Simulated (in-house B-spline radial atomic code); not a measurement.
Successive ionisation energies of thorium; each step leads to the configuration of the next row (after the last: bare). Dirac energy differences include first-order Breit, QED and recoil terms. NIST's values go from ground level to ground level; the uncertainty of those that are theory runs from under 0.1 % in few-electron ions to several per cent in heavy many-electron ones. Computed with an all-electron radial atomic-structure program (B-spline basis): Dirac-Hartree-Fock, average of the configuration, finite nuclei.

```csv
ion,configuration,ionisation energy (eV),tabulated value (eV),computed minus tabulated (eV),highest orbital,largest mean radius (bohr)
Th78+,[Ne] 3s2,11339.9,11340,0,3s1/2,0.14085
Th79+,[Ne] 3s1,11513.8,11510,4,3s1/2,0.14035
Th80+,[He] 2s2 2p6,?,?,?,?,?
Th81+,[He] 2s2 2p5,25683.7,24480,1204,2p3/2,0.057389
Th82+,[He] 2s2 2p4,26136.4,24940,1196,2p3/2,0.057178
Th83+,[He] 2s2 2p3,?,?,?,?,?
Th84+,[He] 2s2 2p2,27053.1,29410,-2357,2p3/2,0.056758
Th85+,[He] 2s2 2p1,27517.0,29970,-2453,2p3/2,0.056549
Th86+,[He] 2s2,?,?,?,?,?
Th87+,[He] 2s1,31122.0,31122.8,-1,2s1/2,0.056127
Th88+,1s2,123083.2,123091,-8,1s1/2,0.014032
Th89+,1s1,125249.1,125250.3,-1,1s1/2,0.013956
```

**Question.** Fill in the row of Th80+.

**Answer.** ionisation energy (eV): 25234.7; tabulated value (eV): 24060; computed minus tabulated (eV): 1175; highest orbital: 2p3/2; largest mean radius (bohr): 0.057602.

**Question.** Fill in the row of Th83+.

**Answer.** ionisation energy (eV): 26592.9; tabulated value (eV): 25360; computed minus tabulated (eV): 1233; highest orbital: 2p3/2; largest mean radius (bohr): 0.056967.

**Question.** Fill in the row of Th86+.

**Answer.** ionisation energy (eV): 30675.7; tabulated value (eV): 30680; computed minus tabulated (eV): -4; highest orbital: 2s1/2; largest mean radius (bohr): 0.056341.

**Question.** Where is the largest jump?

**Answer.** From Th87+ to Th88+, by a factor of 3.95 (31122 to 123080 eV); the highest orbital goes from 2s1/2 to 1s1/2.

Where a p, d or f electron is removed, the computed value is a mean over both j, so it misses the tabulated one by a part of the spin-orbit splitting; averaging over terms and missing correlation add to the gap, relatively most at low charge.

Time and hardware: 12 timed runs behind this took 0.12 to 0.7 s of wall time each (median 0.36 s), on one thread (processor not recorded).
